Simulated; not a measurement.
O2Zr (SMILES [O]=[Zr]=[O]), singlet, at a GFN2-xTB geometry (such geometries of metal compounds can be far from the true shape) (core potentials on Zr); R2SCAN/def2-SVP run with an electronic-structure code.

Starting point, a job that works:

The input:
Input:
```yaml
crystal:
  periodic: [false, false, false]
  atoms:
    - {symbol: Zr, position_ang: [-0.14735518, -0.16294999, -0.21094306]}
    - {symbol: O, position_ang: [1.44787434, 0.60647650, -0.38052480]}
    - {symbol: O, position_ang: [-0.71109845, 0.20827346, 1.43524010]}
basis:
  gaussian:
    orbitals: def2-SVP
hamiltonian:
  xc: r2scan
```

It converges to -197.37354 Eh.

Edit:
```diff
 crystal:
-  periodic: [false, false, false]
+  periodic: [true, true, true]
   atoms:
```

Question: Predict the outcome of the edited job.

Answer: periodic was left true beside a Gaussian basis. The program stops before any SCF cycle: `Error: YAML parse error: error: line 2 column 3: crystal: missing field 'lattice' (a structure is typed as 'lattice' and 'atoms', a molecule's as 'atoms' in Å alone, or read from a run's directory, 'checkpoint')`.

Edit:
```diff
   xc: r2scan
+total_charge: 0.5
```

Question: What happens when this is run?

Answer: The charge isn't a whole number. The program stops before any SCF cycle: `Error: invalid value for 'total_charge': a molecule in open space takes a whole number`.

Edit:
```diff
   xc: r2scan
+accuracy: tight
```

Question: What happens when this is run?

Answer: accuracy has a value that isn't offered. The program stops before any SCF cycle: `Error: YAML parse error: error: line 12 column 1: unknown variant 'tight', expected one of low, medium, high`.

Edit:
```diff
-    - {symbol: O, position_ang: [1.44787434, 0.60647650, -0.38052480]}
+    - {symbol: O, position_ang: [0.33121368, 0.06787796, -0.26181758]}
```

Question: What happens when this is run?

Answer: Two atoms were placed far too close. The run ends without an error, but with the wrong result: -176.01050 Eh against -197.37354 Eh for the correct input (21.36 Eh).
